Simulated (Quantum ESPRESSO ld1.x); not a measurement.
All-electron atom: Kr II in [Ar] 3d10 4s2 4p5 (the NIST ground configuration).

Method: scalar-relativistic Kohn-Sham, LDA (Slater exchange, VWN5 correlation), spin-polarised, spherical densities, point nucleus; open shells are filled with parallel spins first; computed with ld1.x of Quantum ESPRESSO 7.5.

Energy parts (eV):
total: -75820.01
kinetic: 77529.32
electron-nucleus: -182572.38
Hartree: 31744.31
exchange-correlation: -2521.26

Orbitals (lengths in bohr, moments of r in powers of bohr; <r^-3> diverges for s and p1/2; r(90%) holds 90 % of the orbital's charge):
| orbital | occ. | eigenvalue (eV) | r(90%) | <r^4> | <r^-3> | <r> |
|---|---|---|---|---|---|---|
| 1s up | 1 | -14147.8 | 0.0743 | 0.00001392 | - | 0.04154 |
| 1s down | 1 | -14147.7 | 0.0743 | 0.00001392 | - | 0.04154 |
| 2s up | 1 | -1873.85 | 0.284 | 0.002738 | - | 0.1838 |
| 2s down | 1 | -1873.79 | 0.284 | 0.002738 | - | 0.1838 |
| 2p up | 3 | -1659.77 | 0.261 | 0.001976 | 1493 | 0.1602 |
| 2p down | 3 | -1659.69 | 0.261 | 0.001976 | 1493 | 0.1602 |
| 3s up | 1 | -275.015 | 0.791 | 0.1671 | - | 0.5314 |
| 3s down | 1 | -274.904 | 0.790 | 0.1669 | - | 0.5313 |
| 3p up | 3 | -206.862 | 0.826 | 0.1986 | 222.1 | 0.5414 |
| 3p down | 3 | -206.737 | 0.825 | 0.1981 | 222.2 | 0.5412 |
| 3d up | 5 | -93.6586 | 0.912 | 0.3097 | 26.95 | 0.5562 |
| 3d down | 5 | -93.5068 | 0.910 | 0.3071 | 26.99 | 0.5555 |
| 4s up | 1 | -34.5323 | 2.27 | 11.36 | - | 1.533 |
| 4s down | 1 | -33.7367 | 2.27 | 11.49 | - | 1.535 |
| 4p up | 3 | -20.0544 | 2.76 | 24.72 | 20.76 | 1.821 |
| 4p down | 2 | -19.2997 | 2.78 | 25.70 | 20.58 | 1.832 |
| 5s up | 0 | -5.8682 | 6.40 | 720.3 | - | 4.368 |
| 5s down | 0 | -5.7188 | 6.50 | 766.7 | - | 4.435 |
| 4d up | 0 | -3.8721 | 5.94 | 544.2 | 0.6165 | 3.656 |
| 4d down | 0 | -3.5588 | 6.33 | 697.8 | 0.5297 | 3.875 |

The highest occupied level is 4p down at -19.300 eV. Spin moment in Bohr magnetons: 1. Summed over all electrons, <r^2> = 31.47 bohr^2, which gives a Langevin (diamagnetic) susceptibility term of -24.9 x 10^-6 cm^3/mol.

Run on one thread of a shared host, so times are rough (Intel(R) Xeon(R) Processor @ 2.60GHz): 0.77 s of CPU time, 0.8 s wall, 23 iterations on 2025 mesh points.
